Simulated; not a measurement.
Reactions of `BC[SiH2]F`.

Computed with an electronic-structure code on PBE0-D4/def2-TZVP structures; ΔE is electronic, products minus reactants. CBS: MP2 limit from def2 TZ/QZ plus the TZ coupled-cluster correction, frozen cores. This one scheme is used for every species. DFT in def2-TZVPP. Each species was taken in one conformer, which may not be the lowest.

```
                                                     reaction  CCSD(T)/CBS(def2) (kJ/mol)
                    `BC[SiH2]F` + `CBS` → `BSBC` + `C[SiH2]F`                           ?
          `BC[SiH2]F` + `C[SiH2]N` → `BCN[SiH2]C` + `F[SiH3]`                         106
`BC[SiH2]F` + `O[SiH2][SiH3]` → `O[SiH2][SiH2][SiH2]F` + `BC`                          19
  `BC[SiH2]F` + `CC(C)S[SiH3]` → `BC[SiH2]S[SiH3]` + `CC(C)F`                          88
```

Question: Fill in the missing values. (Best estimate.)

Answer: the program gave: `BC[SiH2]F` + `CBS` → `BSBC` + `C[SiH2]F`: -56.8 kJ/mol.

Largest T1 diagnostic: 0.013, for `BSBC`.

Wall times of runs on species here: PBE0-D4/def2-TZVP vibrational analysis (9 runs), 7.5 s to 2 min each. They ran on 2 threads of various AMD EPYC, Arm Neoverse and Intel Xeon processors (where recorded). Some shared hosts; development build.
